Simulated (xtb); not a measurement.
C4H5NSi, SMILES N#CC1=CC[SiH2]1. All values are semi-empirical tight-binding results from xtb (GFN2-xTB unless named), good for trends rather than for accurate numbers. Geometry optimised at GFN2-xTB. The structure was generated by enumeration, and PubChem lists no compound with its InChIKey, so it may never have been made.

Task: Estimate the properties. (Estimate from the structure and the level; the computed values follow.)

Result: 
| Item | Result |
|---|---|
| point group as xtb finds it | Cs |
| orbital gap | 3.50 eV |
| dipole moment | 5.07 D |
| zero-point energy | 45.5 kcal/mol |
| G − E(el) at 298.15 K (modified RRHO) | 26.5 kcal/mol |
| static polarisability (D4 model) | 73.4 bohr³ |
| solvation energy, GFN2-xTB/ALPB(water) | -6.0 kcal/mol |
| solvation energy, GFN2-xTB/ALPB(dmso) | -7.1 kcal/mol |
